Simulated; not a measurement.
A geometry optimisation was started from the structure below. [Al(OH)3]+, ligands placed rigidly round Al1: trigonal pyramidal.

```xyz
7

Al     0.0611    -0.0872     0.9397
O      1.4701    -0.0872     0.0592
H      1.6667     0.0030    -0.8627
O     -0.6422     1.1309     0.0608
H     -0.3990     2.0052    -0.2137
O     -0.6418    -1.3045     0.0613
H     -1.5150    -1.6602    -0.0447
```
Charge +1, spin multiplicity 2.

The numbers are results of PBE0/def2-TZVP, unrestricted, not measurements.

After 13 energy evaluations the energy has fallen by 215.3 kJ/mol and the intended bonds are there, in a shape that is planar with angles of 85°, 133° and 142°. The end point (C1): minimum.

Final distances Al1–O2 1.728 Å, Al1–O4 1.724 Å, Al1–O6 1.615 Å; angles at Al1 85, 133, 142°.

At the end point <S²> = 0.76. Bonds are judged by distance (1.2 times the sum of covalent radii, 1.32 for bridging hydrogen, 1.5 where pieces are held stiffly; atoms across a flat four-ring of two O, N, S or halogen bridges, and doubly bridged s-block atoms, are not joined).
